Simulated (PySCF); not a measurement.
A series of related compounds: SMILES [H][Si]([H])(C)Cl, CH$_{5}$ClSi; SiH2Me(NHiPr), C$_{4}$H$_{13}$NSi; SMILES [H][Si]([H])(C)N1CCCC1, C$_{5}$H$_{13}$NSi; SMILES [H][Si]([H])(C)N(C)CC, C$_{4}$H$_{13}$NSi; SMILES [H][Si]([H])(C)N=C=O, C$_{2}$H$_{5}$NOSi; SiH2Me(NHEt) (SMILES [H][Si]([H])(C)NCC); `[H][Si]([H])(C)OC`, C$_{2}$H$_{8}$OSi; SMILES [H][Si]([H])(C)CC, C$_{3}$H$_{10}$Si; SiH2Me(nBu) ([H][Si]([H])(C)CCCC, C$_{5}$H$_{14}$Si); `[H][Si]([H])(C)C=C`, C$_{3}$H$_{8}$Si; `[H][Si]([H])(C)OC(C)=O`, C$_{3}$H$_{8}$O$_{2}$Si.

Computed data (PySCF): PBE0-D3(BJ)/def2-SVP geometry, σ from GIAO-PBE0/pcSseg-1. Non-relativistic Hamiltonian, rapidly exchanging positions averaged, no solvent model, one conformer.

Scale: ²⁹Si (σref 351.99) vs TMS (reference shieldings calculated alike).

Problem. How does the ²⁹Si shift change along the series?

Solution. 
| compound | change | δ (ppm) | HOMO–LUMO gap (eV) |
| --- | --- | --- | --- |
| SiH2MeCl | base | -2.6 | 9.19 |
| SiH2Me(NHiPr) | one ligand: Cl to NHiPr | -42.1 | 7.65 |
| SiH2Me(pyrrolidide) | one ligand: Cl to pyrrolidide | -31.4 | 7.18 |
| SiH2Me(NMeEt) | one ligand: Cl to NMeEt | -24.5 | 7.47 |
| SiH2Me(NCO) | one ligand: Cl to NCO | -42.7 | 9.07 |
| SiH2Me(NHEt) | one ligand: Cl to NHEt | -30.3 | 7.72 |
| SiH2Me(OMe) | one ligand: Cl to OMe | -6.9 | 8.91 |
| SiH2MeEt | one ligand: Cl to Et | -31.2 | 9.50 |
| SiH2Me(nBu) | one ligand: Cl to nBu | -32.9 | 9.47 |
| SiH2Me(vinyl) | one ligand: Cl to vinyl | -35.6 | 7.50 |
| SiH2Me(OAc) | one ligand: Cl to OAc1 | -9.6 | 8.24 |

Cost: 11 timed runs behind this (PBE0/pcSseg-1 NMR shielding; inputs of 8 to 20 atoms) took 4.6 to 71 s of wall time each (median 19 s), on one thread of various AMD EPYC and Arm Neoverse processors (where recorded). Some hosts were shared with other jobs, which can slow a run.
